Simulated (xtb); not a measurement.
xtb input (GFN2-xTB):

```bash
xtb mol.xyz --gfn 2 --sp --chrg -1 --uhf 0
```
mol.xyz:
```
2

B     -0.00000000    -0.00000000    -0.73975084
O      0.00000000     0.00000000     0.46234428
```

Output:

```
-----------------------------------------------------------
     |                   =====================                   |
     |                           x T B                           |
     |                   =====================                   |
     |                         S. Grimme                         |
     |          Mulliken Center for Theoretical Chemistry        |
     |                    University of Bonn                     |
      -----------------------------------------------------------

   xtb is free software: you can redistribute it and/or modify it under
   the terms of the GNU Lesser General Public License as published by
   the Free Software Foundation, either version 3 of the License, or
   (at your option) any later version.

   xtb is distributed in the hope that it will be useful,
   but WITHOUT ANY WARRANTY; without even the implied warranty of
   MERCHANTABILITY or FITNESS FOR A PARTICULAR PURPOSE.  See the
   GNU Lesser General Public License for more details.

   Cite this work as:
   * C. Bannwarth, E. Caldeweyher, S. Ehlert, A. Hansen, P. Pracht,
     J. Seibert, S. Spicher, S. Grimme, WIREs Comput. Mol. Sci., 2020, 11,
     e01493. DOI: 10.1002/wcms.1493

   for GFN2-xTB:
   * C. Bannwarth, S. Ehlert and S. Grimme., J. Chem. Theory Comput., 2019,
     15, 1652-1671. DOI: 10.1021/acs.jctc.8b01176
   for GFN1-xTB:
   * S. Grimme, C. Bannwarth, P. Shushkov, J. Chem. Theory Comput., 2017,
     13, 1989-2009. DOI: 10.1021/acs.jctc.7b00118
   for GFN0-xTB:
   * P. Pracht, E. Caldeweyher, S. Ehlert, S. Grimme, ChemRxiv, 2019, preprint.
     DOI: 10.26434/chemrxiv.8326202.v1
   for GFN-FF:
   * S. Spicher and S. Grimme, Angew. Chem. Int. Ed., 2020, 59, 15665-15673.
     DOI: 10.1002/anie.202004239

   for ALPB and GBSA implicit solvation:
   * S. Ehlert, M. Stahn, S. Spicher, S. Grimme, J. Chem. Theory Comput.,
     2021, 17, 4250-4261. DOI: 10.1021/acs.jctc.1c00471

   for ddCOSMO and CPCM-X implicit solvation:
   * M. Stahn, S. Ehlert, S. Grimme, J. Phys. Chem. A,
     2023, XX, XXXX-XXXX. DOI: 10.1021/acs.jpca.3c04382

   for DFT-D4:
   * E. Caldeweyher, C. Bannwarth and S. Grimme, J. Chem. Phys., 2017,
     147, 034112. DOI: 10.1063/1.4993215
   * E. Caldeweyher, S. Ehlert, A. Hansen, H. Neugebauer, S. Spicher,
     C. Bannwarth and S. Grimme, J. Chem. Phys., 2019, 150, 154122.
     DOI: 10.1063/1.5090222
   * E. Caldeweyher, J.-M. Mewes, S. Ehlert and S. Grimme, Phys. Chem. Chem. Phys.
     2020, 22, 8499-8512. DOI: 10.1039/D0CP00502A

   for sTDA-xTB:
   * S. Grimme and C. Bannwarth, J. Chem. Phys., 2016, 145, 054103.
     DOI: 10.1063/1.4959605

   in the mass-spec context:
   * V. Asgeirsson, C. Bauer and S. Grimme, Chem. Sci., 2017, 8, 4879.
     DOI: 10.1039/c7sc00601b
   * J. Koopman and S. Grimme, ACS Omega 2019, 4, 12, 15120-15133.
     DOI: 10.1021/acsomega.9b02011

   for metadynamics refer to:
   * S. Grimme, J. Chem. Theory Comput., 2019, 155, 2847-2862
     DOI: 10.1021/acs.jctc.9b00143

   for SPH calculations refer to:
   * S. Spicher and S. Grimme, J. Chem. Theory Comput., 2021, 17, 1701-1714
     DOI: 10.1021/acs.jctc.0c01306

   for ONIOM refer to:
   * C. Plett, A. Katbashev, S. Ehlert, S. Grimme, M. Bursch,
     Phys. Chem. Chem. Phys., 2023, 25, 17860-17868. DOI: 10.1039/D3CP02178E

   for DIPRO refer to:
   * J. Kohn, N. Gildemeister, S. Grimme, D. Fazzi, A. Hansen,
     J. Chem. Phys., 2023, just accepted.

   for PTB refer to:
   * S. Grimme, M. Mueller, A. Hansen, J. Chem. Phys., 2023, 158, 124111.
     DOI: 10.1063/5.0137838

   with help from (in alphabetical order)
   P. Atkinson, C. Bannwarth, F. Bohle, G. Brandenburg, E. Caldeweyher
   M. Checinski, S. Dohm, S. Ehlert, S. Ehrlich, I. Gerasimov, C. Hölzer
   A. Katbashev, J. Kohn, J. Koopman, C. Lavigne, S. Lehtola, F. März, M. Müller,
   F. Musil, H. Neugebauer, J. Pisarek, C. Plett, P. Pracht, F. Pultar,
   J. Seibert, P. Shushkov, S. Spicher, M. Stahn, M. Steiner, T. Strunk,
   J. Stückrath, T. Rose, and J. Unsleber

   ID    Z sym.   atoms
    1    5 B      1
    2    8 O      2

           -------------------------------------------------
          |                Calculation Setup                |
           -------------------------------------------------

           -------------------------------------------------
          |                 G F N 2 - x T B                 |
           -------------------------------------------------

        Reference                      10.1021/acs.jctc.8b01176
      * Hamiltonian:
        H0-scaling (s, p, d)           1.850000    2.230000    2.230000
        zeta-weighting                 0.500000
      * Dispersion:
        s8                             2.700000
        a1                             0.520000
        a2                             5.000000
        s9                             5.000000
      * Repulsion:
        kExp                           1.500000    1.000000
        rExp                           1.000000
      * Coulomb:
        alpha                          2.000000
        third order                    shell-resolved
        anisotropic                    true
        a3                             3.000000
        a5                             4.000000
        cn-shift                       1.200000
        cn-exp                         4.000000
        max-rad                        5.000000

          ...................................................
          :                      SETUP                      :
          :.................................................:
          :  # basis functions                   8          :
          :  # atomic orbitals                   8          :
          :  # shells                            4          :
          :  # electrons                        10          :
          :  max. iterations                   250          :
          :  Hamiltonian                  GFN2-xTB          :
          :  restarted?                      false          :
          :  GBSA solvation                  false          :
          :  PC potential                    false          :
          :  electronic temp.          300.0000000     K    :
          :  accuracy                    1.0000000          :
          :  -> integral cutoff          0.2500000E+02      :
          :  -> integral neglect         0.1000000E-07      :
          :  -> SCF convergence          0.1000000E-05 Eh   :
          :  -> wf. convergence          0.1000000E-03 e    :
          :  Broyden damping             0.4000000          :
          :  net charge                         -1          :
          :  unpaired electrons                  0          :
          ...................................................

 iter      E             dE          RMSdq      gap      omega  full diag
   1     -5.3966474 -0.539665E+01  0.160E+01    4.52       0.0  T
   2     -5.4304518 -0.338044E-01  0.978E+00    4.59       1.0  T
   3     -5.4289508  0.150102E-02  0.299E+00    4.65       1.0  T
   4     -5.4312474 -0.229663E-02  0.455E-01    4.83       1.0  T
   5     -5.4314220 -0.174626E-03  0.268E-01    4.79       1.0  T
   6     -5.4315280 -0.105950E-03  0.268E-02    4.81       2.6  T
   7     -5.4315291 -0.111097E-05  0.193E-03    4.81      36.5  T
   8     -5.4315291 -0.607067E-08  0.366E-04    4.81     193.3  T
   9     -5.4315291 -0.651648E-10  0.793E-06    4.81    8919.1  T

   *** convergence criteria satisfied after 9 iterations ***

         #    Occupation            Energy/Eh            Energy/eV
      -------------------------------------------------------------
         1        2.0000           -0.2800095              -7.6194
         2        2.0000           -0.0888480              -2.4177
         3        2.0000           -0.0703737              -1.9150
         4        2.0000           -0.0703737              -1.9150
         5        2.0000            0.1070053               2.9118 (HOMO)
         6                          0.2838442               7.7238 (LUMO)
         7                          0.2838442               7.7238
         8                          1.2036500              32.7530
      -------------------------------------------------------------
                  HL-Gap            0.1768389 Eh            4.8120 eV
             Fermi-level            0.1954248 Eh            5.3178 eV

 SCC (total)                   0 d,  0 h,  0 min,  0.002 sec
 SCC setup                      ...        0 min,  0.000 sec (  5.952%)
 Dispersion                     ...        0 min,  0.000 sec (  2.077%)
 classical contributions        ...        0 min,  0.000 sec (  1.179%)
 integral evaluation            ...        0 min,  0.000 sec ( 11.401%)
 iterations                     ...        0 min,  0.001 sec ( 60.662%)
 molecular gradient             ...        0 min,  0.000 sec ( 10.826%)
 printout                       ...        0 min,  0.000 sec (  7.244%)

         :::::::::::::::::::::::::::::::::::::::::::::::::::::
         ::                     SUMMARY                     ::
         :::::::::::::::::::::::::::::::::::::::::::::::::::::
         :: total energy              -5.381646575602 Eh    ::
         :: gradient norm              0.137379737941 Eh/a0 ::
         :: HOMO-LUMO gap              4.812031332990 eV    ::
         ::.................................................::
         :: SCC energy                -5.431529089211 Eh    ::
         :: -> isotropic ES            0.272042872557 Eh    ::
         :: -> anisotropic ES         -0.004574976357 Eh    ::
         :: -> anisotropic XC         -0.006493599652 Eh    ::
         :: -> dispersion             -0.000475049258 Eh    ::
         :: repulsion energy           0.049882513609 Eh    ::
         :: add. restraining           0.000000000000 Eh    ::
         :: total charge              -1.000000000000 e     ::
         :::::::::::::::::::::::::::::::::::::::::::::::::::::

           -------------------------------------------------
          |                Property Printout                |
           -------------------------------------------------

    * Orbital Energies and Occupations

         #    Occupation            Energy/Eh            Energy/eV
      -------------------------------------------------------------
         1        2.0000           -0.2800095              -7.6194
         2        2.0000           -0.0888480              -2.4177
         3        2.0000           -0.0703737              -1.9150
         4        2.0000           -0.0703737              -1.9150
         5        2.0000            0.1070053               2.9118 (HOMO)
         6                          0.2838442               7.7238 (LUMO)
         7                          0.2838442               7.7238
         8                          1.2036500              32.7530
      -------------------------------------------------------------
                  HL-Gap            0.1768389 Eh            4.8120 eV
             Fermi-level            0.1954248 Eh            5.3178 eV

     #   Z          covCN         q      C6AA      α(0)
     1   5 B        0.789    -0.166    77.971    18.580
     2   8 O        0.789    -0.834    32.704     7.665

 Mol. C6AA /au·bohr⁶  :        202.800212
 Mol. C8AA /au·bohr⁸  :       6379.240011
 Mol. α(0) /au        :         26.245537

Wiberg/Mayer (AO) data.
largest (>0.10) Wiberg bond orders for each atom

 ---------------------------------------------------------------------------
     #   Z sym  total        # sym  WBO       # sym  WBO       # sym  WBO
 ---------------------------------------------------------------------------
     1   5 B    1.866 --     2 O    1.866
     2   8 O    1.866 --     1 B    1.866
 ---------------------------------------------------------------------------

Topologies differ in total number of bonds
Note: The following floating-point exceptions are signalling: IEEE_DENORMAL
normal termination of xtb
Writing topology from bond orders to xtbtopo.mol

molecular dipole:
                 x           y           z       tot (Debye)
 q only:        0.000       0.000      -0.498
   full:        0.000      -0.000       0.523       1.331
molecular quadrupole (traceless):
                xx          xy          yy          xz          yz          zz
 q only:        0.480       0.000       0.480       0.000       0.000      -0.961
  q+dip:        1.832       0.000       1.832       0.000       0.000      -3.664
   full:        2.601       0.000       2.601      -0.000       0.000      -5.203

           -------------------------------------------------
          | TOTAL ENERGY               -5.381646575602 Eh   |
          | GRADIENT NORM               0.137379737941 Eh/α |
          | HOMO-LUMO GAP               4.812031332990 eV   |
           -------------------------------------------------

------------------------------------------------------------------------
------------------------------------------------------------------------
 total:
 SCF:
```
